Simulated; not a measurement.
Program: an electronic-structure code.

The input (input.yaml):

```yaml
crystal:
  periodic: [false, false, false]
  atoms:
    - { symbol: Si, position_ang: [-0.7817, 0.4858, 0.2657] }
    - { symbol: C, position_ang: [0.4834, -1.2822, 0.3611] }
    - { symbol: H, position_ang: [-1.8389, 0.5073, -0.7425] }
    - { symbol: H, position_ang: [-1.4689, 0.0769, 1.5013] }
    - { symbol: O, position_ang: [-0.1624, 1.8343, 0.9083] }
    - { symbol: H, position_ang: [0.7234, -0.35, -0.6514] }
    - { symbol: O, position_ang: [0.5274, 0.7194, -1.3219] }
    - { symbol: H, position_ang: [0.7988, -1.1848, 1.3933] }
    - { symbol: H, position_ang: [-0.2985, -2.0312, 0.2969] }
    - { symbol: H, position_ang: [1.3459, -1.7206, -0.1605] }
    - { symbol: H, position_ang: [0.4257, 2.3645, 0.3742] }
    - { symbol: H, position_ang: [0.2458, 0.5807, -2.2245] }
magnetization:
  spin_polarized: true
basis:
  gaussian: { orbitals: STO-3G }
hamiltonian:
  xc: pbe0
md:
  timestep: 0.5
  n_steps: 25
  ensemble: nvt_langevin
  initial_velocities: maxwell_boltzmann
  seed: 739560
```

Launched with:

```bash
$ dft run input.yaml --threads 1 --pin off --max-ram 2048MiB --backend cpu --events-out ev --progress --plain --runs-dir out
```

Does this input run?

The program refused the input.

```
Error: invalid value for `md.temperature`: is required — the nvt_* ensembles, npt_langevin and the maxwell_boltzmann velocity draw need a target temperature in K
```

Timing: the PBE0/STO-3G dynamics run behind this (12 atoms in its input) lasted 0.01 s of wall time on one thread of Arm Neoverse V1. The host was shared, so the time is rough. The program was a development build.
